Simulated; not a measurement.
Task: Charge is removed step by step from the 5p level of the actinium ion Ac2+, starting from [Rn] 7s1. All-electron calculation, scalar-relativistic Kohn-Sham, PBEsol, spin-unpolarised, spherical densities, point nucleus. Program: a radial shooting solver on a logarithmic mesh with Libxc functionals. At the starting occupation the eigenvalue is -189.27 eV. Estimate the energy to remove one whole electron from this level, the eigenvalue at the end, and how far E(n) bends from a straight line.

Result: Delta-SCF 199.14 eV; final eigenvalue -209.66 eV; the deviation from the straight line is -2.548 eV at 0.5 electron removed, the largest on the grid computed. Slater's transition state (half an electron removed) gives 199.34 eV. Integrating minus the eigenvalue over the occupation (Janak's theorem) gives 199.38 eV. In this scalar-relativistic scheme the density is built from large components alone, so the theorem holds only approximately. The mean slope of the eigenvalue, de/dn, is 20.4 eV per electron.

Run times: 11 timed runs behind this took 0.19 to 0.2 s of wall time each (median 0.2 s), on one thread (processor not recorded).
